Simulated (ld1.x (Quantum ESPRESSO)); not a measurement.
# Pseudopotential generation for manganese: ultrasoft, PBEsol, scalar-relativistic.

```json
{"Element": "Mn", "Generator": "ld1.x (Quantum ESPRESSO) 7.5", "Type": "ultrasoft", "Functional": "PBEsol", "Relativity": "scalar-relativistic", "Frozen core": "[Ne] 3s2", "Valence charge": "13", "Reference configuration": "3p6 3d5 4s1.75 4p0 (charge +0.25)", "Partial waves": "4s (bound): rcut 1.80, rcutus 2.00 bohr; 4s channel at 1 Ry: rcut 1.80, rcutus 2.00 bohr; 3p (bound): rcut 1.30, rcutus 1.80 bohr; 4p (bound, empty): rcut 1.30, rcutus 1.80 bohr; 3d (bound): rcut 1.70, rcutus 2.10 bohr; 3d channel at -0.15 Ry: rcut 1.70, rcutus 2.10 bohr", "Local potential": "all-electron potential smoothed inside 1.55 bohr (lloc = -1)", "Core correction": "none", "Augmentation charge": "PSQ, radius 1.00 bohr"}
```

All-electron outer shells of the reference configuration (PBEsol, scalar-relativistic, ld1.x):

| shell | level (eV) | outermost node (bohr) | outermost maximum (bohr) |
| --- | --- | --- | --- |
| 2p | -631.65 | – | 0.19 |
| 3s | -87.56 | 0.34 | 0.74 |
| 3p | -56.40 | 0.31 | 0.75 |
| 3d | -8.69 | – | 0.76 |
| 4s | -6.73 | 1.05 | 2.47 |
| 4p | -2.69 | 1.16 | 3.22 |

Q: Does this generation succeed?

A: No. ld1.x (Quantum ESPRESSO) 7.5 stopped with "run_pseudo: Errors in PS-KS equation": the pseudo-atom solver did not find the valence states with the expected number of nodes, which is the usual sign of a ghost state. Before that it printed "Warning: n=1, l=0 expected 0 nodes, found 1".

Cost: the run behind this lasted 0.5 s of wall time on one thread (processor not recorded).
